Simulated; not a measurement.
The numbers below are computed, except where a source is named.
Tl2+, 79 electrons, occupied as [Xe] 4f14 5d10 6s(up 0.625, down 0.375) (fractional occupations, a model configuration). Code: a radial shooting solver on a logarithmic mesh with Libxc functionals. Model: scalar-relativistic Kohn-Sham, r2SCAN, spin-polarised, spherical densities, finite nucleus; meta-GGA in the generalised Kohn-Sham scheme; Fermi nuclear charge, rms radius 5.4759 fm.

Normalised radial functions P(r) = r R(r), r in bohr:

r         6s down
0.00112    0.0360
0.001304   0.0399
0.001506   0.0440
0.001754   0.0485
0.002041   0.0533
0.002358   0.0580
0.002745   0.0630
0.00317    0.0677
0.00369    0.0725
0.004262   0.0765
0.004961   0.0800
0.005776   0.0824
0.00667    0.0831
0.007765   0.0817
0.008968   0.0779
0.01044    0.0706
0.01206    0.0600
0.01404    0.0446
0.01634    0.0246
0.01887    0.0016
0.02197   -0.0262
0.02537   -0.0544
0.02954   -0.0836
0.03411   -0.1073
0.03971   -0.1239
0.04623   -0.1269
0.05339   -0.1132
0.06216   -0.0786
0.07178   -0.0277
0.08357    0.0393
0.09651    0.1048
0.1124     0.1598
0.1308     0.1817
0.1511     0.1586
0.1759     0.0840
0.2031    -0.0229
0.2364    -0.1453
0.2731    -0.2329
0.3179    -0.2570
0.3701    -0.1896
0.4274    -0.0496
0.4975     0.1385
0.5746     0.2998
0.6689     0.3935
0.7725     0.3727
0.8994     0.2303
1.047     -0.0055
1.209     -0.2644
1.408     -0.5152
1.626     -0.6868
1.893     -0.7727
2.186     -0.7611
2.544     -0.6669
2.962     -0.5215
3.421     -0.3706
3.983     -0.2281
4.599     -0.1265
5.354     -0.0582
6.184     -0.0237
7.199     -0.0076

6s down: eigenvalue -25.001 eV, 5 radial nodes at r = 0.0190, 0.0766, 0.197, 0.446, 1.04 bohr, <r> = 2.26 bohr, 90 % of the charge inside 3.27 bohr.

Time and hardware: the calculation behind this took 0.32 s (wall time) on one thread (processor not recorded).
